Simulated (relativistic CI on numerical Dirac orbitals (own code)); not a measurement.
Calculated levels, Po²⁷⁺

These numbers are calculated, not measured: Dirac-Coulomb-Breit CI, separate exchange-only KLI orbitals for each configuration, model QED, unscaled Slater integrals (own radial code, finite nucleus).

Configurations in the expansion (outside the closed core [Ar] 3d10): 4s2 4p6 4d10 4f11, 4s2 4p6 4d10 4f10 5s, 4s2 4p6 4d10 4f9 5s2, 4s2 4p6 4d9 4f12, 4s2 4p6 4d10 4f10 5p, 4s2 4p6 4d8 4f13, 4s2 4p6 4d10 4f10 5d, 4s2 4p5 4d10 4f12, 4s2 4p6 4d10 4f10 6s, 4s2 4p4 4d10 4f13, 4p6 4d10 4f13, 4s 4p6 4d9 4f13, 4s 4p6 4d10 4f11 5s, 4s 4p6 4d10 4f11 6s. Levels of other configurations are missing.

The lowest level is 4s2 4p6 4d10 4f11 4I°_15/2, with 90 % of that term; Hund's rules for 4s2 4p6 4d10 4f11 give 4I° with J = 15/2, in agreement.

| No. | Configuration | Term | J | E (cm⁻¹) | % | Landé g | jj configuration (%) |
| --- | --- | --- | --- | --- | --- | --- | --- |
| 1 | 4s2 4p6 4d10 4f11 | 4I° | 15/2 | 0 | 90 | 1.182 | 4f7/2^5 (88) |
| 2 | 4s2 4p6 4d10 4f11 | 2G° | 9/2 | 30188 | 42 | 1.139 | 4f7/2^5 (97) |
| 3 | 4s2 4p6 4d10 4f11 | 2H° | 11/2 | 36820 | 55 | 1.100 | 4f7/2^5 (80) |
| 4 | 4s2 4p6 4d10 4f11 | 4I° | 13/2 | 44791 | 97 | 1.099 | 4f5/2^5 4f7/2^6 (96) |
| 5 | 4s2 4p6 4d10 4f11 | 2P° | 3/2 | 46367 | 36 | 1.270 | 4f7/2^5 (95) |
| 6 | 4s2 4p6 4d10 4f11 | 4I° | 9/2 | 69797 | 33 | 0.991 | 4f5/2^5 4f7/2^6 (92) |
| 7 | 4s2 4p6 4d10 4f11 | 2D° | 5/2 | 73152 | 50 | 1.120 | 4f7/2^5 (67) |
| 8 | 4s2 4p6 4d10 4f11 | 4G° | 11/2 | 77768 | 49 | 1.117 | 4f5/2^5 4f7/2^6 (65) |
| 9 | 4s2 4p6 4d10 4f11 | 4F° | 7/2 | 80038 | 82 | 1.188 | 4f5/2^5 4f7/2^6 (86) |
| 10 | 4s2 4p6 4d10 4f11 | 4S° | 3/2 | 84657 | 47 | 1.255 | 4f5/2^5 4f7/2^6 (95) |
| 11 | 4s2 4p6 4d10 4f11 | 2G° | 7/2 | 89784 | 35 | 1.025 | 4f7/2^5 (60) |
| 12 | 4s2 4p6 4d10 4f11 | 2K° | 15/2 | 92193 | 77 | 1.060 | 4f5/2^5 4f7/2^6 (82) |
| 13 | 4s2 4p6 4d10 4f11 | 4G° | 9/2 | 96738 | 60 | 1.161 | 4f5/2^5 4f7/2^6 (89) |
| 14 | 4s2 4p6 4d10 4f11 | 2H° | 11/2 | 108759 | 50 | 1.076 | 4f5/2^4 4f7/2^7 (75) |
| 15 | 4s2 4p6 4d10 4f11 | 2D° | 5/2 | 109393 | 44 | 1.168 | 4f5/2^5 4f7/2^6 (68) |
| 16 | 4s2 4p6 4d10 4f11 | 2P° | 1/2 | 109823 | 86 | 0.572 | 4f5/2^5 4f7/2^6 (96) |
| 17 | 4s2 4p6 4d10 4f11 | 2K° | 13/2 | 115616 | 57 | 0.992 | 4f5/2^5 4f7/2^6 (88) |
| 18 | 4s2 4p6 4d10 4f11 | 4I° | 9/2 | 119829 | 41 | 0.979 | 4f5/2^4 4f7/2^7 (77) |
| 19 | 4s2 4p6 4d10 4f11 | 4F° | 3/2 | 120422 | 32 | 0.972 | 4f5/2^5 4f7/2^6 (65) |
| 20 | 4s2 4p6 4d10 4f11 | 4G° | 5/2 | 124028 | 46 | 0.843 | 4f5/2^5 4f7/2^6 (86) |
| 21 | 4s2 4p6 4d10 4f11 | 4D° | 7/2 | 126633 | 74 | 1.321 | 4f5/2^5 4f7/2^6 (73) |
| 22 | 4s2 4p6 4d10 4f11 | 2I° | 11/2 | 127459 | 55 | 1.006 | 4f5/2^5 4f7/2^6 (90) |
| 23 | 4s2 4p6 4d10 4f11 | 2L° | 17/2 | 131920 | 100 | 1.055 | 4f5/2^5 4f7/2^6 (100) |
| 24 | 4s2 4p6 4d10 4f11 | 4G° | 7/2 | 142638 | 48 | 0.974 | 4f5/2^4 4f7/2^7 (91) |
| 25 | 4s2 4p6 4d10 4f11 | 2D° | 5/2 | 144529 | 45 | 1.017 | 4f5/2^4 4f7/2^7 (91) |
| 26 | 4s2 4p6 4d10 4f11 | 4D° | 3/2 | 151324 | 33 | 1.107 | 4f5/2^4 4f7/2^7 (69) |
| 27 | 4s2 4p6 4d10 4f11 | 2H° | 9/2 | 153453 | 80 | 0.945 | 4f5/2^5 4f7/2^6 (76) |
| 28 | 4s2 4p6 4d10 4f11 | 2I° | 13/2 | 156707 | 57 | 1.016 | 4f5/2^4 4f7/2^7 (83) |
| 29 | 4s2 4p6 4d10 4f11 | 2D° | 3/2 | 169438 | 41 | 0.998 | 4f5/2^4 4f7/2^7 (82) |
| 30 | 4s2 4p6 4d10 4f11 | 2H° | 9/2 | 173163 | 50 | 0.947 | 4f5/2^3 4f7/2^8 (85) |
| 31 | 4s2 4p6 4d10 4f11 | 2L° | 15/2 | 175764 | 87 | 0.954 | 4f5/2^4 4f7/2^7 (93) |
| 32 | 4s2 4p6 4d10 4f11 | 4D° | 5/2 | 178116 | 46 | 1.133 | 4f5/2^4 4f7/2^7 (89) |
| 33 | 4s2 4p6 4d10 4f11 | 4D° | 1/2 | 179571 | 87 | 0.083 | 4f5/2^4 4f7/2^7 (96) |
| 34 | 4s2 4p6 4d10 4f11 | 2F° | 7/2 | 182709 | 60 | 1.129 | 4f5/2^4 4f7/2^7 (81) |
| 35 | 4s2 4p6 4d10 4f11 | 2H° | 11/2 | 185104 | 55 | 1.023 | 4f5/2^4 4f7/2^7 (97) |
| 36 | 4s2 4p6 4d10 4f11 | 2G° | 7/2 | 197096 | 84 | 0.924 | 4f5/2^5 4f7/2^6 (84) |
| 37 | 4s2 4p6 4d10 4f11 | 2D° | 3/2 | 221334 | 61 | 0.910 | 4f5/2^3 4f7/2^8 (84) |
| 38 | 4s2 4p6 4d10 4f11 | 2F° | 5/2 | 228364 | 71 | 0.912 | 4f5/2^3 4f7/2^8 (47) |
| 39 | 4s2 4p6 4d10 4f11 | 2G° | 9/2 | 229113 | 85 | 1.083 | 4f5/2^4 4f7/2^7 (78) |
| 40 | 4s2 4p6 4d10 4f11 | 2F° | 5/2 | 276162 | 90 | 0.864 | 4f5/2^5 4f7/2^6 (52) |
| 41 | 4s2 4p6 4d10 4f11 | 2F° | 7/2 | 299193 | 91 | 1.127 | 4f5/2^4 4f7/2^7 (89) |
| 42 | 4s2 4p6 4d10 4f10 5s | 6I | 17/2 | 835967 | 76 | 1.260 | 4f7/2^4 5s (80) |
| 43 | 4s2 4p6 4d10 4f10 5s | 4I | 15/2 | 853430 | 40 | 1.169 | 4f7/2^4 5s (78) |
| 44 | 4s2 4p6 4d10 4f10 5s | 4G | 11/2 | 880753 | 41 | 1.289 | 4f7/2^4 5s (85) |
| 45 | 4s2 4p6 4d10 4f10 5s | 6I | 15/2 | 885263 | 57 | 1.199 | 4f5/2^5 4f7/2^5 5s (79) |
| 46 | 4s2 4p6 4d10 4f10 5s | 6I | 13/2 | 886205 | 65 | 1.160 | 4f5/2^5 4f7/2^5 5s (58) |
| 47 | 4s2 4p6 4d10 4f10 5s | 2G | 9/2 | 891372 | 22 | 1.090 | 4f7/2^4 5s (83) |
| 48 | 4s2 4p6 4d10 4f10 5s | 4P | 5/2 | 892163 | 27 | 1.469 | 4f7/2^4 5s (90) |
| 49 | 4s2 4p6 4d10 4f10 5s | 2D | 3/2 | 898497 | 29 | 1.038 | 4f7/2^4 5s (94) |
| 50 | 4s2 4p6 4d10 4f10 5s | 6I | 11/2 | 898892 | 44 | 1.083 | 4f5/2^5 4f7/2^5 5s (40) |
| 51 | 4s2 4p6 4d10 4f10 5s | 4I | 13/2 | 900787 | 43 | 1.176 | 4f5/2^5 4f7/2^5 5s (56) |
| 52 | 4s2 4p6 4d10 4f10 5s | 6F | 9/2 | 907534 | 47 | 1.315 | 4f7/2^4 5s (60) |
| 53 | 4s2 4p6 4d10 4f10 5s | 6I | 7/2 | 912779 | 34 | 0.726 | 4f7/2^4 5s (44) |
| 54 | 4s2 4p6 4d10 4f10 5s | 4K | 17/2 | 913994 | 40 | 1.148 | 4f5/2^5 4f7/2^5 5s (69) |
| 55 | 4s2 4p6 4d10 4f10 5s | 4F | 9/2 | 916936 | 27 | 1.110 | 4f7/2^4 5s (50) |
| 56 | 4s2 4p6 4d10 4f10 5s | 6F | 7/2 | 919025 | 43 | 1.214 | 4f5/2^5 4f7/2^5 5s (47) |
| 57 | 4s2 4p6 4d10 4f10 5s | 6F | 11/2 | 921570 | 34 | 1.198 | 4f5/2^5 4f7/2^5 5s (69) |
| 58 | 4s2 4p6 4d10 4f10 5s | 4I | 15/2 | 922676 | 23 | 1.043 | 4f5/2^5 4f7/2^5 5s (81) |
| 59 | 4s2 4p6 4d10 4f10 5s | 6G | 13/2 | 923262 | 55 | 1.264 | 4f5/2^5 4f7/2^5 5s (69) |
| 60 | 4s2 4p6 4d10 4f10 5s | 6S | 5/2 | 923832 | 44 | 1.621 | 4f5/2^5 4f7/2^5 5s (67) |
| 61 | 4s2 4p6 4d10 4f10 5s | 4F | 9/2 | 926227 | 25 | 1.061 | 4f5/2^5 4f7/2^5 5s (50) |
| 62 | 4s2 4p6 4d10 4f10 5s | 4G | 9/2 | 931635 | 19 | 1.168 | 4f5/2^5 4f7/2^5 5s (79) |
| 63 | 4s2 4p6 4d10 4f10 5s | 6G | 7/2 | 931781 | 17 | 1.153 | 4f5/2^5 4f7/2^5 5s (59) |
| 64 | 4s2 4p6 4d10 4f10 5s | 6F | 1/2 | 932653 | 46 | -0.168 | 4f5/2^5 4f7/2^5 5s (90) |
| 65 | 4s2 4p6 4d10 4f10 5s | 6G | 11/2 | 934576 | 51 | 1.209 | 4f5/2^5 4f7/2^5 5s (73) |
| 66 | 4s2 4p6 4d10 4f10 5s | 4L | 19/2 | 936681 | 84 | 1.139 | 4f5/2^5 4f7/2^5 5s (99) |
| 67 | 4s2 4p6 4d10 4f10 5s | 6F | 3/2 | 936726 | 27 | 1.193 | 4f5/2^5 4f7/2^5 5s (59) |
| 68 | 4s2 4p6 4d10 4f10 5s | 4G | 11/2 | 939317 | 42 | 1.210 | 4f5/2^5 4f7/2^5 5s (41) |
| 69 | 4s2 4p6 4d10 4f10 5s | 4F | 7/2 | 939674 | 40 | 1.178 | 4f5/2^5 4f7/2^5 5s (80) |
| 70 | 4s2 4p6 4d10 4f10 5s | 4F | 5/2 | 942039 | 32 | 1.184 | 4f5/2^5 4f7/2^5 5s (81) |

Energies count from the lowest computed level; ° marks odd parity. Filled j subshells are mostly left out of the jj labels.

The mean weight of the leading LS term, summed over parents, in these 70 levels is 53 %, and that of the leading jj configuration (from the same eigenvectors) 77 %, so the LS labels are nominal.

At this charge energies of transitions that change n are usually good to better than 1 %, and those within a shell (Δn = 0) to a few per cent. Terms inside the open d or f shell come out too wide with unscaled integrals, by 10 to 20 % near the neutral atom and by less at high charge.

LS names give the leading component of a level, which can be under half, so a name can repeat, a term be missing and a line seem to break the LS rules.

The calculation behind this took 1.4 s on one thread (processor not recorded).
